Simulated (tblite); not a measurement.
Compound: C7H9O (doublet state).
Z-matrix (Å and degrees, GFN2-xTB geometry), rows numbered from 1:
```
O 
C   1  1.3923
C   2  1.5524  1  115.83
C   3  1.5041  2   88.17  1  -112.48
C   4  1.4961  3  124.66  2   109.92
C   5  1.5080  4  102.64  3  -106.00
C   6  1.3273  5  112.87  4    -2.06
C   7  1.4959  6  111.35  5    -0.03
H   1  0.9655  2  108.53  3    58.66
H   2  1.0916  1  105.88  3   128.39
H   3  1.0893  2  112.98  1   131.25
H   3  1.0926  2  115.29  1     5.50
H   5  1.0950  4  112.83  3    15.42
H   5  1.0971  4  112.13  3   136.02
H   6  1.0771  5  121.13  4   179.31
H   7  1.0764  6  126.34  5  -179.17
H   8  1.0901  2  112.93  1  -126.72
```

Computed with GFN2-xTB (tblite): harmonic, unscaled wavenumbers at the GFN2-xTB geometry, gas phase. The method is semi-empirical: single wavenumbers can be off by several per cent or more. One conformer, not necessarily the lowest. Open shells enter through the occupations alone, without spin polarisation, and single modes of such species can be off by tens of per cent.

Harmonic wavenumbers (cm⁻¹): 75.6, 170.9, 313.4, 316.5, 376.9, 412.3, 517.5, 602.8, 696.4, 737.6, 782.8, 844.2, 873.0, 879.9, 899.4, 931.1, 973.6, 990.3, 1008.8, 1047.3, 1068.7, 1095.5, 1117.4, 1133.2, 1138.8, 1186.0, 1203.3, 1209.8, 1231.8, 1250.7, 1277.8, 1302.9, 1344.1, 1442.4, 1451.8, 1664.3, 2886.0, 2930.7, 2943.8, 2955.8, 2964.2, 2985.5, 3103.4, 3121.1, 3508.4.

A = 3524, B = 2167, C = 1727 MHz; mass 109.065 u (most abundant isotopes); point group C1, symmetry number 1; spin multiplicity 2.

**Question.** Zero-point energy?

**Answer.** ½Σν̃ = 30484 cm⁻¹ = 364.67 kJ/mol.

**Question.** What is S at 298.15 K and 1 bar for an ideal gas of classical rigid rotors and harmonic oscillators?

**Answer.** Translation 167.37, rotation 115.44, vibration 61.29, spin (R ln 2) 5.76: S = 349.9 J/(mol K).

**Question.** And Cp and H(298.15 K) − H(0)?

**Answer.** Cp = 124.03 J/(mol K), of which vibrations give 90.78 (their classical limit is 45 R = 374.2); H(298.15 K) − H(0) = 20.86 kJ/mol without the zero-point energy, 10.94 from vibrations.

**Question.** What must be added to the electronic energy to get the Gibbs energy at 298.15 K and 1 bar?

**Answer.** ZPE + [H(298.15 K) − H(0)] − T·S = 364.67 + 20.86 − 104.31 = 281.22 kJ/mol.

**Question.** How do the functions run with temperature in this model?

**Answer.** 
| T (K) | S (J/(mol K)) | Cp (J/(mol K)) | H − H(0) (kJ/mol) | G − H(0) (kJ/mol) | ln q(vib) |
| --- | --- | --- | --- | --- | --- |
| 100 | 264.4 | 52.0 | 4.10 | -22.34 | 0.53 |
| 200 | 309.3 | 83.0 | 10.76 | -51.11 | 1.62 |
| 300 | 350.6 | 124.9 | 21.09 | -84.10 | 2.98 |
| 500 | 434.0 | 204.1 | 54.41 | -162.60 | 6.34 |
| 800 | 547.3 | 276.1 | 127.57 | -310.28 | 11.99 |
| 1000 | 612.3 | 305.7 | 185.92 | -426.37 | 15.73 |

q(vib) and H(0) count from the zero-point level.

**Question.** Which modes carry the vibrational entropy at 298.15 K?

**Answer.** 75.6 cm⁻¹: 16.74; 170.9 cm⁻¹: 10.15; 313.4 cm⁻¹: 5.62; 316.5 cm⁻¹: 5.56; 376.9 cm⁻¹: 4.40; 412.3 cm⁻¹: 3.84 J/(mol K); the other 39 give 14.98 together.

Hindered rotation and anharmonicity are outside this model. Other conformers, if any are populated, would add a mixing term that is left out. The structure is chiral; the term R ln 2 for an equal mix with its mirror image is left out.

Timing: the GFN2-xTB harmonic vibrations run behind this (17 atoms in its input) took 0.86 s (wall time) on one thread of AMD EPYC. The host was shared with other jobs.
